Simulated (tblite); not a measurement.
Task: Write Cartesian coordinates for `CC[Si@H]([SiH3])[SiH2][SiH3]` as optimised with GFN2-xTB.

Result: 
```xyz
20
C2H14Si4 angstrom
C     -1.5987   -1.8826    0.1208
C     -1.0819   -0.9005   -0.9212
Si    -0.8205    0.8645   -0.2207
Si    -0.0428    2.2257   -1.9315
Si     0.5649    0.6889    1.6505
Si     2.4073   -0.6843    1.3666
H     -1.7810   -2.8628   -0.3186
H     -0.8785   -2.0031    0.9288
H     -2.5324   -1.5260    0.5511
H     -0.1422   -1.2782   -1.3309
H     -1.7869   -0.8659   -1.7539
H     -2.1807    1.3021    0.1719
H     -0.9669    2.4250   -3.0509
H      1.1926    1.6978   -2.5196
H      0.2791    3.5612   -1.4235
H     -0.1897    0.2631    2.8426
H      1.0120    2.0453    2.0153
H      3.2682   -0.8157    2.5436
H      2.0139   -2.0483    0.9983
H      3.2592   -0.1956    0.2783
```

Orientation and origin are arbitrary. Atoms count from 1 in this order. Of the pairs four or more bonds apart, Si5···H8 is among the closest relative to their van der Waals radii: 3.14 Å, 95 % of the sum of Bondi's values. Si3 (SiH silicon) is distorted tetrahedral (angles from 104.1° to 115.9°). Si6 (SiH3 silicon) is distorted tetrahedral (angles from 106.0° to 115.0°). Si5 (SiH2 silicon) is distorted tetrahedral (angles from 102.8° to 114.7°).

Bonds between heavy atoms (Å): C1–C2 1.522, C2–Si3 1.917, Si3–Si4 2.320, Si3–Si5 2.335, Si5–Si6 2.315.

Structure optimised with GFN2-xTB, isolated species.

Point group: C1 (no symmetry element, even within 0.4 Å). Its GFN2-xTB frequencies are all real (lowest 25 cm⁻¹). The numbers are those of one conformer (C1–C2–Si3–Si4 180°, C2–Si3–Si5–Si6 45°). 3 starts were optimised and ended at 0.00, 0.04 and 0.21 kcal/mol (GFN2-xTB); the lowest of these is shown.

All values are computed, not measured.

Wall times with 20 atoms in the input: GFN2-xTB harmonic vibrations run, 1.8 s; GFN2-xTB geometry optimisation, 2.7 s. They ran on one thread of Arm Neoverse N1. Each time covers all that its run computed. The hosts were shared, so the times are rough.
